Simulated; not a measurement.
All-electron atom: Fr+ in [Rn] (the NIST ground configuration). Method: Dirac Kohn-Sham, Slater X-alpha with alpha = 0.837, spin-unpolarised, spherical densities, point nucleus; computed with a radial shooting solver on a logarithmic mesh with Libxc functionals.

Radial electron density D(r) = 4 pi r^2 rho(r):

```
   r/bohr * D(r) (the largest magnitude, 166, reaches the edge; | marks zero)
 0.002568 |                  *
  0.00299 |                     *
 0.003481 |                        *
 0.004052 |                            *
 0.004679 |                                *
 0.005448 |                                   *
 0.006342 |                                      *
 0.007383 |                                         *
 0.008527 |                                          *
 0.009926 |                                          *
  0.01156 |                                          *
  0.01345 |                                        *
  0.01554 |                                       *
  0.01809 |                                     *
  0.02106 |                                     *
  0.02451 |                                       *
  0.02831 |                                           *
  0.03296 |                                                *
  0.03837 |                                                    *
  0.04466 |                                                      *
  0.05158 |                                                     *
  0.06005 |                                                 *
  0.06991 |                                             *
  0.08138 |                                           *
  0.09399 |                                             *
   0.1094 |                                                  *
   0.1274 |                                                    *
   0.1483 |                                                *
   0.1713 |                                         *
   0.1994 |                                 *
   0.2321 |                              *
   0.2702 |                                 *
   0.3121 |                                    *
   0.3633 |                                  *
   0.4229 |                          *
   0.4923 |                  *
   0.5686 |             *
   0.6619 |          *
   0.7706 |         *
   0.8971 |        *
    1.036 |      *
    1.206 |    *
    1.404 |  *
    1.635 |  *
    1.888 | *
    2.198 |*
    2.559 |*
    2.979 |*
     3.44 *
    4.005 *
    4.662 *
    5.427 *
    6.268 *
    7.297 *
```

D(r) has 4 maxima, at r = 0.00977, 0.0454, 0.126, 0.317 bohr, and minima at 0.0196, 0.0807, 0.227 bohr, inside which lie 2.06, 11.00, 30.10 electrons.

Cost: the run behind this needed 0.24 s (wall time) on one thread (processor not recorded).
